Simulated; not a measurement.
mer-MnCl3(THF)3 (C12H24Cl3MnO3). Charge 0, multiplicity 5. Geometry PBE-D4/def2-SVP.

```xyz
43

Mn    0.4584   -0.1496    0.3051
Cl    1.0949    1.9131    1.0171
Cl   -0.2704   -2.1090   -0.6221
Cl    1.8405   -1.1893    1.7157
O    -0.8864    0.8030   -0.9421
C    -2.2825    0.4063   -1.0794
C    -2.9263    1.5352   -1.8826
C    -1.7478    2.0763   -2.7062
C    -0.6079    2.0132   -1.6989
H    -2.6961    0.2718   -0.0609
H    -2.2952   -0.5729   -1.6002
H    -3.7698    1.1750   -2.5032
H    -3.3148    2.3254   -1.2068
H    -1.5392    1.4132   -3.5719
H    -1.9133    3.1017   -3.0902
H     0.4047    1.9022   -2.1291
H    -0.6010    2.8729   -0.9957
O     1.9800    0.1606   -1.4597
C     2.0699   -0.7994   -2.5309
C     3.0977   -1.8225   -2.0387
C     4.0409   -0.9823   -1.1359
C     3.3490    0.3919   -1.0519
H     2.4162   -0.2714   -3.4509
H     1.0567   -1.2119   -2.6903
H     2.5745   -2.5936   -1.4403
H     3.6229   -2.3239   -2.8750
H     4.1189   -1.4340   -0.1293
H     5.0617   -0.8894   -1.5564
H     3.3155    0.8393   -0.0420
H     3.8004    1.1239   -1.7599
O    -1.2564   -0.2631    1.8933
C    -1.1864    0.6681    3.0123
C    -1.8057   -0.0682    4.1970
C    -1.4124   -1.5200    3.8933
C    -1.6153   -1.5871    2.3847
H    -1.7133    1.5987    2.7198
H    -0.1198    0.9173    3.1899
H    -1.4189    0.3031    5.1666
H    -2.9112    0.0437    4.2039
H    -0.3412   -1.6881    4.1303
H    -2.0165   -2.2708    4.4396
H    -0.9767   -2.3276    1.8676
H    -2.6785   -1.7822    2.1143
```

The 6-31G sets use Cartesian d functions. Single mean-field runs in def2-SVP, def2-TZVP are fitted with def2-universal-jkfit. At HF/6-31G the charge 0 quintet is spin-contaminated (final ⟨S²⟩ up to 6.28, 6.00 for a pure state).

(1) Estimate the α-spin orbital energies around the gap (eV) with HF/6-31G, LDA (SPW92)/def2-TZVP, PBE-D4/def2-SVP, r2SCAN-D4/def2-TZVP, PBE0-D4/def2-TZVP.

## Answers

(1) 
```
orbital  HF/6-31G  LDA (SPW92)/def2-TZVP  PBE-D4/def2-SVP  r2SCAN-D4/def2-TZVP  PBE0-D4/def2-TZVP
 HOMO−5    -11.41                  -6.28            -6.04                -6.57              -7.83
 HOMO−4    -10.94                  -6.11            -5.84                -6.53              -7.80
 HOMO−3    -10.92                  -6.09            -5.73                -6.44              -7.61
 HOMO−2    -10.86                  -5.95            -5.68                -6.34              -7.55
 HOMO−1    -10.68                  -5.94            -5.67                -6.22              -7.28
   HOMO    -10.06                  -5.25            -5.09                -5.79              -7.21
   LUMO     -1.26                  -4.20            -3.85                -4.29              -3.62
 LUMO+1      4.62                  -0.40             0.21                 0.41               0.61
 LUMO+2      4.98                   0.10             0.73                 0.92               1.09
 LUMO+3      5.08                   0.31             0.96                 1.17               1.31
 LUMO+4      5.34                   0.56             1.23                 1.24               1.63
 LUMO+5      6.27                   0.64             1.29                 1.48               1.76
 β HOMO    -10.52                  -6.03            -5.63                -6.18              -7.19
 β LUMO      4.61                  -3.58            -2.97                -2.68              -1.47
```

Cost: 5 timed runs behind this (inputs of 43 atoms) took 3.3 to 9.1 s of wall time each (median 8 s), on one NVIDIA H100 GPU, with 2 threads of AMD EPYC 7R13. For example: PBE-D4/def2-SVP single point, 4.4 s; PBE0-D4/def2-TZVP single point, 9 s; r2SCAN-D4/def2-TZVP single point, 9.1 s. Launch command: `dft run in.yaml --threads 2 --pin off --events-out ev --progress --plain --max-ram 22528MiB --backend cuda --devices 0, --max-vram 18GiB`. Each time covers all that its run computed. The hosts and some GPUs were shared with other jobs. The program was a development build.
